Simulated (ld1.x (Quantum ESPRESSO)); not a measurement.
How hard is this Md (Z = 101) TM potential?

ld1.x (Quantum ESPRESSO) 7.5 input, shortened:

```
&input
   title='Md', zed=101., rel=2, dft='BP', iswitch=3,
   config='[Rn] 5f13 6d0 7s0.5 7p0', rel_dist='average'
 /
 &inputp
   pseudotype=2, tm=.true., lloc=0,
   nlcc=.true., rcore=0.90
 /
4
7P  2  1   0.00   0.00  3.00  3.00  0.0
6D  3  2   0.00   0.00  3.70  3.70  0.0
5F  4  3  13.00   0.00  1.40  1.40  0.0
7S  1  0   0.50   0.00  2.40  2.40  0.0
 &test
   configts(1)='5f13 6d0 7s0.5 7p0'
 /
```

Open shells are filled in proportion to 2j + 1 (rel_dist='average').

The pseudo-atom Hamiltonian at the reference potential is diagonalised in spherical Bessel functions j_l(qr) that vanish at 20 bohr, with q² up to the cutoff. All-electron valence levels (Ry): 7p1/2 -0.6423, 7p3/2 -0.5316, 6d3/2 -0.7365, 6d5/2 -0.6833, 5f5/2 -1.2730, 5f7/2 -1.1153, 7s -0.9448.

Question: How do the lowest levels (Ry) of each channel move with the cutoff, and are there ghosts?

Answer:

```json
{"cutoff (Ry)": "8", "p1/2 #1": "-0.6410", "p3/2 #1": "-26.7289", "p3/2 #2": "-0.4920", "d3/2 #1": "-0.7114", "d5/2 #1": "-0.6688", "d5/2 #2": "-0.2492", "f5/2 #1": "-0.1797", "f7/2 #1": "-0.1798", "f7/2 #2": "-0.0670", "s #1": "-0.9321", "s #2": "-0.3424", "Σ f·Δε (mRy)": "13046.8"}
{"cutoff (Ry)": "21", "p1/2 #1": "-0.6423", "p3/2 #1": "-38.3326", "p3/2 #2": "-0.5304", "d3/2 #1": "-0.7365", "d5/2 #1": "-0.6833", "d5/2 #2": "-0.2515", "f5/2 #1": "-0.1798", "f7/2 #1": "-0.1799", "f7/2 #2": "-0.0672", "s #1": "-0.9436", "s #2": "-0.3460", "Σ f·Δε (mRy)": "13040.0"}
{"cutoff (Ry)": "50", "p1/2 #1": "-0.6423", "p3/2 #1": "-39.4818", "p3/2 #2": "-0.5316", "d3/2 #1": "-0.7365", "d5/2 #1": "-0.6833", "d5/2 #2": "-0.2515", "f5/2 #1": "-0.1808", "f7/2 #1": "-0.1810", "f7/2 #2": "-0.0691", "s #1": "-0.9447", "s #2": "-0.3463", "Σ f·Δε (mRy)": "13025.8"}
{"cutoff (Ry)": "90", "p1/2 #1": "-0.6423", "p3/2 #1": "-39.4981", "p3/2 #2": "-0.5316", "d3/2 #1": "-0.7365", "d5/2 #1": "-0.6833", "d5/2 #2": "-0.2515", "f5/2 #1": "-0.9871", "f7/2 #1": "-0.8806", "f7/2 #2": "-0.1769", "s #1": "-0.9448", "s #2": "-0.3463", "Σ f·Δε (mRy)": "3336.4"}
{"cutoff (Ry)": "180", "p1/2 #1": "-0.6423", "p3/2 #1": "-39.4992", "p3/2 #2": "-0.5316", "d3/2 #1": "-0.7365", "d5/2 #1": "-0.6833", "d5/2 #2": "-0.2515", "f5/2 #1": "-1.2728", "f7/2 #1": "-1.1152", "f7/2 #2": "-0.1775", "s #1": "-0.9448", "s #2": "-0.3463", "Σ f·Δε (mRy)": "2.2"}
{"cutoff (Ry)": "350", "p1/2 #1": "-0.6423", "p3/2 #1": "-39.4994", "p3/2 #2": "-0.5316", "d3/2 #1": "-0.7365", "d5/2 #1": "-0.6833", "d5/2 #2": "-0.2515", "f5/2 #1": "-1.2730", "f7/2 #1": "-1.1153", "f7/2 #2": "-0.1775", "s #1": "-0.9448", "s #2": "-0.3463", "Σ f·Δε (mRy)": "0.0"}
{"cutoff (Ry)": "400", "p1/2 #1": "-0.6423", "p3/2 #1": "-39.4994", "p3/2 #2": "-0.5316", "d3/2 #1": "-0.7365", "d5/2 #1": "-0.6833", "d5/2 #2": "-0.2515", "f5/2 #1": "-1.2730", "f7/2 #1": "-1.1153", "f7/2 #2": "-0.1775", "s #1": "-0.9448", "s #2": "-0.3463", "Σ f·Δε (mRy)": "0.0"}
```

Result: ghost state, extra bound levels that the all-electron valence spectrum of the same l lacks: p3/2 at -537.4 eV (a true bound ghost makes a file unfit for plane-wave use); 10 mRy is reached at 160 Ry and 1 mRy at 260 Ry.

Its largest configuration-test error is -981 meV.

Cost: the calculation behind this took 3.3 s of wall time on one thread (processor not recorded).
